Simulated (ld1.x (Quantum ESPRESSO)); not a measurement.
**Pseudopotential generation for mercury: TM, LDA (PZ), scalar-relativistic.**

Input for ld1.x (Quantum ESPRESSO) 7.5:

```
&input
   title='Hg', zed=80., rel=1, dft='PZ', iswitch=3,
   config='[Xe] 4f14 5d10 6s2 6p0',
   nld=4, rlderiv=2.40, eminld=-9.0, emaxld=5.0, deld=0.04
 /
 &inputp
   pseudotype=2, tm=.true., lloc=2,
   nlcc=.true.,
   file_pseudopw='Hg.UPF', file_wfcaegen='ae.wfc', file_wfcncgen='nc.wfc', file_beta='beta', file_chi='chi'
 /
4
6S  1  0   2.00   0.00  1.85  1.85  0.0
6P  2  1   0.00   0.00  2.20  2.20  0.0
4F  4  3  14.00   0.00  1.00  1.00  0.0
5D  3  2  10.00   0.00  1.85  1.85  0.0
 &test
   configts(1)='4f14 5d10 6s2 6p0'
 /
```

Command:

```bash
ld1.x < Hg.in > Hg.out
```

The program printed (shortened: banner, matrices, multipoles, cross overlaps and the repeated all-electron block are left out):

```
Program LD1 v.7.5
     --------------------------- All-electron run ----------------------------

     Hg
     scalar relativistic calculation

     atomic number is 80.00
     dft =PZ   lsd =0 sic =0 latt =0  beta=0.20 tr2=1.0E-14
     Exchange-correlation= PZ
                           (   1   1   0   0   0   0   0)
     mesh =1279 r(mesh) =  98.78773 a.u. xmin = -7.00 dx = 0.01250
     1 Ry =  13.60569312 eV, c = 137.03599908

     n l     nl                  e(Ry)          e(Ha)          e(eV)
     1 0     1S 1( 2.00)     -6109.3438     -3054.6719    -83121.8573
     2 0     2S 1( 2.00)     -1082.8652      -541.4326    -14733.1314
     2 1     2P 1( 6.00)      -934.0141      -467.0071    -12707.9094
     3 0     3S 1( 2.00)      -256.9428      -128.4714     -3495.8843
     3 1     3P 1( 6.00)      -213.9500      -106.9750     -2910.9376
     4 0     4S 1( 2.00)       -56.4439       -28.2220      -767.9587
     4 1     4P 1( 6.00)       -42.3466       -21.1733      -576.1554
     3 2     3D 1(10.00)      -168.6784       -84.3392     -2294.9862
     5 0     5S 1( 2.00)        -8.7140        -4.3570      -118.5599
     5 1     5P 1( 6.00)        -4.9068        -2.4534       -66.7598
     4 2     4D 1(10.00)       -25.6285       -12.8142      -348.6934
     4 3     4F 1(14.00)        -7.0805        -3.5402       -96.3346
     5 2     5D 1(10.00)        -0.7400        -0.3700       -10.0683
     6 0     6S 1( 2.00)        -0.5244        -0.2622        -7.1347
     6 1     6P 1( 0.00)        -0.0874        -0.0437        -1.1886

     final scf error:  6.5E-16 reached in  36 iterations

     Etot =  -39223.963748 Ry,  -19611.981874 Ha, -533669.213822 eV

     Ekin =   44033.292730 Ry,   22016.646365 Ha,  599103.468076 eV
     Encl =  -97747.049820 Ry,  -48873.524910 Ha,-1329916.363535 eV
     Eh   =   15209.031569 Ry,    7604.515785 Ha,  206929.416232 eV
     Exc  =    -719.238227 Ry,    -359.619113 Ha,   -9785.734594 eV

     normalization and overlap integrals

     s(1S/1S) =  1.000000  <r> =   0.0166  <r2> =    0.0004  r(max) =   0.0102
     s(2S/2S) =  1.000000  <r> =   0.0700  <r2> =    0.0058  r(max) =   0.0589
     s(2P/2P) =  1.000000  <r> =   0.0633  <r2> =    0.0049  r(max) =   0.0488
     s(3S/3S) =  1.000000  <r> =   0.1808  <r2> =    0.0374  r(max) =   0.1662
     s(3P/3P) =  1.000000  <r> =   0.1822  <r2> =    0.0385  r(max) =   0.1662
     s(4S/4S) =  1.000000  <r> =   0.3994  <r2> =    0.1801  r(max) =   0.3746
     s(4P/4P) =  1.000000  <r> =   0.4258  <r2> =    0.2060  r(max) =   0.3938
     s(3D/3D) =  1.000000  <r> =   0.1651  <r2> =    0.0319  r(max) =   0.1361
     s(5S/5S) =  1.000000  <r> =   0.9003  <r2> =    0.9094  r(max) =   0.8232
     s(5P/5P) =  1.000000  <r> =   1.0386  <r2> =    1.2205  r(max) =   0.9212
     s(4D/4D) =  1.000000  <r> =   0.4492  <r2> =    0.2331  r(max) =   0.4037
     s(4F/4F) =  1.000000  <r> =   0.4826  <r2> =    0.2811  r(max) =   0.3653
     s(5D/5D) =  1.000000  <r> =   1.5015  <r2> =    2.6971  r(max) =   1.1682
     s(6S/6S) =  1.000000  <r> =   2.6781  <r2> =    8.2407  r(max) =   2.2100
     s(6P/6P) =  1.000000  <r> =   4.3563  <r2> =   22.8163  r(max) =   3.2559

     ------------------------ End of All-electron run ------------------------

     --------------------- Generating NC pseudopotential ---------------------

      Generating local pot.: lloc=2, matching radius rcloc =   1.8500

      Computing core charge for nlcc:

       r > 0.27 : true rho core
       r < 0.27 : rho core = a sin(br)/r    a= 220.58  b=   7.72

      Integrated core pseudo-charge :  32.36

      Wfc   6S  rcut= 1.855  Using Troullier-Martins method

      Wfc   6P  rcut= 2.210  Using Troullier-Martins method

      Wfc   4F  rcut= 0.993  Using Troullier-Martins method

     ------------------- End of pseudopotential generation -------------------

     Computing logarithmic derivative in   2.39706

       Warning: n=4, l=3 expected 0 nodes, found 1
       Setting wfc to zero for this iteration
       (This warning will only be printed once per wavefunction)

     Computing logarithmic derivative in   2.39706
     Computing the partial wave expansion
     R is outside the sphere for l=    0 j= 0.00
     R is outside the sphere for l=    1 j= 0.00
       no projector for channel:   2
     R is outside the sphere for l=    3 j= 0.00

     ---------------------- Testing the pseudopotential ----------------------

     Hg
     scalar relativistic calculation

     atomic number is 80.00   valence charge is 26.00
     dft =PZ   lsd =0 sic =0 latt =0  beta=0.20 tr2=1.0E-14
     mesh =1279 r(mesh) =  98.78773 xmin = -7.00 dx = 0.01250

     n l     nl             e AE (Ry)        e PS (Ry)    De AE-PS (Ry)
     4 3     4F   1(14.00)       -7.08046       -7.08049        0.00003
     3 2     5D   1(10.00)       -0.74000       -0.74001        0.00000
     1 0     6S   1( 2.00)       -0.52439       -0.52439        0.00000
     2 1     6P   1( 0.00)       -0.08736       -0.08736       -0.00000

     eps = 1.3E-15  iter = 16

     Etot =  -39223.963748 Ry,  -19611.981874 Ha, -533669.213822 eV
     Etotps =  -887.019497 Ry,    -443.509749 Ha,  -12068.515074 eV

     Ekin =    1060.579033 Ry,     530.289516 Ha,   14429.912852 eV
     Encl =   -1500.673167 Ry,    -750.336584 Ha,  -20417.698591 eV
     Ehrt =     653.465301 Ry,     326.732651 Ha,    8890.848357 eV
     Ecxc =    -226.362039 Ry,    -113.181020 Ha,   -3079.812440 eV
     (Ecc =    -134.311293 Ry,     -67.155646 Ha,   -1827.398230 eV)
     Epseu=    -874.028625 Ry,    -437.014312 Ha,  -11891.765251 eV

     ---------------------- End of pseudopotential test ----------------------
```

Note: ghost states, extra bound levels that the all-electron valence spectrum of the same l lacks: s at -70.9 eV, p at -13.3 eV. A true bound ghost makes a file unfit for plane-wave use.

Generation and configuration tests took about 2.9 s on one core of a shared server CPU.

Transferability test of the new file with ld1.x, input:

```
&input
   title='Hg', zed=80., rel=1, dft='PZ', iswitch=2,
   config='[Xe] 4f14 5d10 6s2 6p0'
 /
 &test
   file_pseudo='Hg.UPF', nconf=10,
   configts(1)='4f14 5d10 6s2 6p0',
   configts(2)='4f14 5d10 6s1 6p0',
   configts(3)='4f14 5d10 6s0 6p0',
   configts(4)='4f14 5d9 6s0 6p0',
   configts(5)='4f14 5d10 6s0 6p1',
   configts(6)='4f14 5d10 6s1.5 6p0',
   configts(7)='4f13 5d10 6s2 6p0',
   configts(8)='4f14 5d10 6s1 6p1',
   configts(9)='4f14 5d10 6s1 6p0', lsdts(9)=1,
   configts(10)='4f14 5d9 6s0 6p0', lsdts(10)=1
 /
```

```bash
ld1.x < Hg.test.in > Hg.test.out
```

Pseudopotential blocks of its output, shortened (energy terms left out; the distinct warnings before each block abridged to one line each):

```
     Warning: n=4, l=3 expected 0 nodes, found 1
     ---------------------- Testing the pseudopotential ----------------------

     n l     nl             e AE (Ry)        e PS (Ry)    De AE-PS (Ry)
     4 3     4F   1(14.00)       -7.08046       -7.08049        0.00003
     3 2     5D   1(10.00)       -0.74000       -0.74001        0.00000
     1 0     6S   1( 2.00)       -0.52439       -0.52439        0.00000
     2 1     6P   1( 0.00)       -0.08736       -0.08736       -0.00000

     eps = 7.5E-15  iter = 16

     Etot =  -39223.963748 Ry,  -19611.981874 Ha, -533669.213822 eV
     Etotps =  -887.019496 Ry,    -443.509748 Ha,  -12068.515061 eV

     ---------------------- End of pseudopotential test ----------------------

          ---------------------- Testing the pseudopotential ----------------------

     n l     nl             e AE (Ry)        e PS (Ry)    De AE-PS (Ry)
     4 3     4F   1(14.00)       -7.75010       -7.73603       -0.01406  !
     3 2     5D   1(10.00)       -1.40385       -1.40261       -0.00124
     1 0     6S   1( 1.00)       -1.11066       -1.11161        0.00095
     2 1     6P   1( 0.00)       -0.56438       -0.56460        0.00023

     eps = 7.5E-15  iter = 16

     Etot =  -39223.151752 Ry,  -19611.575876 Ha, -533658.166050 eV
     Etotps =  -886.206815 Ry,    -443.103407 Ha,  -12057.457967 eV
     dEtot_ae =       0.811996 Ry
     dEtot_ps =       0.812681 Ry,   Delta E=      -0.000685 Ry

     ---------------------- End of pseudopotential test ----------------------

          Warning: n=2, l=1 expected 0 nodes, found 1
     ---------------------- Testing the pseudopotential ----------------------

     n l     nl             e AE (Ry)        e PS (Ry)    De AE-PS (Ry)
     4 3     4F   1(14.00)       -8.49777       -8.46513       -0.03263  !
     3 2     5D   1(10.00)       -2.13676       -2.13457       -0.00220
     1 0     6S   1( 0.00)       -1.74819       -1.75106        0.00287
     2 1     6P   1( 0.00)       -1.10718       -1.10718        0.00000

     eps = 1.0E-15  iter = 18

     Etot =  -39221.726158 Ry,  -19610.863079 Ha, -533638.769860 eV
     Etotps =  -884.778938 Ry,    -442.389469 Ha,  -12038.030706 eV
     dEtot_ae =       2.237590 Ry
     dEtot_ps =       2.240559 Ry,   Delta E=      -0.002969 Ry

     ---------------------- End of pseudopotential test ----------------------

          ---------------------- Testing the pseudopotential ----------------------

     n l     nl             e AE (Ry)        e PS (Ry)    De AE-PS (Ry)
     4 3     4F   1(14.00)       -9.62015       -9.60815       -0.01199  !
     3 2     5D   1( 9.00)       -3.14290       -3.14791        0.00501  !
     1 0     6S   1( 0.00)       -2.54231       -2.54528        0.00298
     2 1     6P   1( 0.00)       -1.78640       -2.27620        0.48980  !

     eps = 4.2E-15  iter = 16

     Etot =  -39219.093989 Ry,  -19609.546995 Ha, -533602.957381 eV
     Etotps =  -882.145192 Ry,    -441.072596 Ha,  -12002.196777 eV
     dEtot_ae =       4.869759 Ry
     dEtot_ps =       4.874304 Ry,   Delta E=      -0.004545 Ry

     ---------------------- End of pseudopotential test ----------------------

          BEWARE! Errors in PS-KS equations
     ---------------------- Testing the pseudopotential ----------------------

     n l     nl             e AE (Ry)        e PS (Ry)    De AE-PS (Ry)
     4 3     4F   1(14.00)       -7.88723       -7.87335       -0.01388  !
     3 2     5D   1(10.00)       -1.53225       -1.53426        0.00201
     1 0     6S   1( 0.00)       -1.20322       -1.20577        0.00255
     2 1     6P   1( 1.00)       -0.63926       -0.63998        0.00072

     eps = 2.9E-15  iter = 13

     Etot =  -39222.597644 Ry,  -19611.298822 Ha, -533650.627037 eV
     Etotps =  -885.651377 Ry,    -442.825688 Ha,  -12049.900849 eV
     dEtot_ae =       1.366104 Ry
     dEtot_ps =       1.368119 Ry,   Delta E=      -0.002016 Ry

     ---------------------- End of pseudopotential test ----------------------

          BEWARE! Errors in PS-KS equations
     ---------------------- Testing the pseudopotential ----------------------

     n l     nl             e AE (Ry)        e PS (Ry)    De AE-PS (Ry)
     4 3     4F   1(14.00)       -7.40425       -7.39781       -0.00643  !
     3 2     5D   1(10.00)       -1.06194       -1.06131       -0.00063
     1 0     6S   1( 1.50)       -0.80967       -0.81005        0.00038
     2 1     6P   1( 0.00)       -0.31443       -0.31456        0.00013

     eps = 9.7E-16  iter = 13

     Etot =  -39223.631075 Ry,  -19611.815537 Ha, -533664.687569 eV
     Etotps =  -886.686623 Ry,    -443.343311 Ha,  -12063.986089 eV
     dEtot_ae =       0.332673 Ry
     dEtot_ps =       0.332873 Ry,   Delta E=      -0.000200 Ry

     ---------------------- End of pseudopotential test ----------------------

          ---------------------- Testing the pseudopotential ----------------------

     n l     nl             e AE (Ry)        e PS (Ry)    De AE-PS (Ry)
     4 3     4F   1(13.00)       -8.92492       -9.14547        0.22055  !
     3 2     5D   1(10.00)       -1.69519       -1.72251        0.02731  !
     1 0     6S   1( 2.00)       -1.20960       -1.19356       -0.01604  !
     2 1     6P   1( 0.00)       -0.61844       -0.61844        0.00000

     eps = 3.2E-15  iter = 21

     Etot =  -39215.976000 Ry,  -19607.988000 Ha, -533560.534981 eV
     Etotps =  -878.924080 Ry,    -439.462040 Ha,  -11958.371309 eV
     dEtot_ae =       7.987747 Ry
     dEtot_ps =       8.095416 Ry,   Delta E=      -0.107669 Ry

     ---------------------- End of pseudopotential test ----------------------

          ---------------------- Testing the pseudopotential ----------------------

     n l     nl             e AE (Ry)        e PS (Ry)    De AE-PS (Ry)
     4 3     4F   1(14.00)       -7.24194       -7.23674       -0.00521  !
     3 2     5D   1(10.00)       -0.89573       -0.89623        0.00051
     1 0     6S   1( 1.00)       -0.63887       -0.63945        0.00058
     2 1     6P   1( 1.00)       -0.16782       -0.16797        0.00015

     eps = 6.3E-15  iter = 17

     Etot =  -39223.510779 Ry,  -19611.755390 Ha, -533663.050868 eV
     Etotps =  -886.566230 Ry,    -443.283115 Ha,  -12062.348063 eV
     dEtot_ae =       0.452969 Ry
     dEtot_ps =       0.453266 Ry,   Delta E=      -0.000297 Ry

     ---------------------- End of pseudopotential test ----------------------

          ---------------------- Testing the pseudopotential ----------------------

     n l     nl             e AE (Ry)        e PS (Ry)    De AE-PS (Ry)
     4 3     4F   1( 7.00)       -7.74919       -7.73422       -0.01497  !
     3 2     5D   1( 5.00)       -1.41217       -1.41160       -0.00057
     1 0     6S   1( 1.00)       -1.13196       -1.13289        0.00093
     2 1     6P   1( 0.00)       -0.58261       -0.58302        0.00041
     4 3     4F   2( 7.00)       -7.74740       -7.73402       -0.01337  !
     3 2     5D   2( 5.00)       -1.39213       -1.39024       -0.00189
     1 0     6S   2( 0.00)       -1.08410       -1.08515        0.00105
     2 1     6P   2( 0.00)       -0.54062       -0.54073        0.00011

     eps = 7.0E-15  iter = 17

     Etot =  -39223.163589 Ry,  -19611.581794 Ha, -533658.327099 eV
     Etotps =  -886.218623 Ry,    -443.109312 Ha,  -12057.618627 eV
     dEtot_ae =       0.800159 Ry
     dEtot_ps =       0.800873 Ry,   Delta E=      -0.000714 Ry

     ---------------------- End of pseudopotential test ----------------------

          ---------------------- Testing the pseudopotential ----------------------

     n l     nl             e AE (Ry)        e PS (Ry)    De AE-PS (Ry)
     4 3     4F   1( 7.00)       -9.62440       -9.61233       -0.01207  !
     3 2     5D   1( 5.00)       -3.16448       -3.16968        0.00520  !
     1 0     6S   1( 0.00)       -2.55504       -2.55901        0.00397
     2 1     6P   1( 0.00)       -1.79463       -2.30044        0.50581  !
     4 3     4F   2( 7.00)       -9.61451       -9.60269       -0.01182  !
     3 2     5D   2( 4.00)       -3.11970       -3.12451        0.00481
     1 0     6S   2( 0.00)       -2.52856       -2.53053        0.00196
     2 1     6P   2( 0.00)       -1.77749       -2.25017        0.47268  !

     eps = 7.8E-16  iter = 11

     Etot =  -39219.105174 Ry,  -19609.552587 Ha, -533603.109559 eV
     Etotps =  -882.156479 Ry,    -441.078240 Ha,  -12002.350344 eV
     dEtot_ae =       4.858574 Ry
     dEtot_ps =       4.863017 Ry,   Delta E=      -0.004443 Ry

     ---------------------- End of pseudopotential test ----------------------
```
